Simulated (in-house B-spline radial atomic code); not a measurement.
Whole-atom quantities along the 82-electron series, configuration 1s2 2s2 2p6 3s2 3p6 3d10 4s2 4p6 4d10 4f14 5s2 5p6 5d10 5f5/2(2) 6s2. Breit and QED terms are first order and not part of the total energy; the density at the nucleus is averaged over the nuclear charge. Computed with a B-spline radial code for spherical atoms: Dirac-Hartree-Fock, jj configuration that fills j = l - 1/2 first, finite nuclei.

```
  ion    Z  E/Z² (Eh)  Σ<r²> (bohr²)  n(0)/Z³ (bohr⁻³)  Lamb diamagnetic shielding (ppm)  repulsion over attraction  Breit energy (eV)  self-energy (eV)  vacuum polarisation (eV)
Bk15+   97    -3.4139         19.115            8.9753                           15216.5                    0.12654            1208.31            1165.5                   -298.51
Cf16+   98          ?              ?                 ?                                 ?                          ?                  ?                 ?                         ?
Es17+   99    -3.4555         17.343            9.9481                           15790.2                    0.12377            1303.49           1279.15                   -338.91
Fm18+  100          ?              ?                 ?                                 ?                          ?                  ?                 ?                         ?
Md19+  101    -3.4976         15.829            11.044                           16386.9                    0.12098            1404.89           1403.51                   -384.96
No20+  102    -3.5189         15.151            11.666                             16695                    0.11958            1458.08           1470.16                   -410.48
```

Fill in the row of Cf16+.

E/Z² (Eh): -3.4346; Σ<r²> (bohr²): 18.193; n(0)/Z³ (bohr⁻³): 9.4352; Lamb diamagnetic shielding (ppm): 15500.5; repulsion over attraction: 0.12516; Breit energy (eV): 1255.14; self-energy (eV): 1221.07; vacuum polarisation (eV): -318.01.

Fill in the row of Fm18+.

E/Z² (Eh): -3.4765; Σ<r²> (bohr²): 16.557; n(0)/Z³ (bohr⁻³): 10.462; Lamb diamagnetic shielding (ppm): 16085.3; repulsion over attraction: 0.12238; Breit energy (eV): 1353.37; self-energy (eV): 1339.9; vacuum polarisation (eV): -361.1.

With what power of Z does the column «self-energy (eV)» change over this range?

A fit of the logarithm of its size against log Z from Z = 97 to 102 has slope 4.62. One-loop self-energy scales as Z⁴F(Zα), with F falling from low Z to about Z = 90.

Time and hardware: 6 timed runs behind this took 0.94 to 1.4 s of wall time each (median 1.3 s), on one thread (processor not recorded).
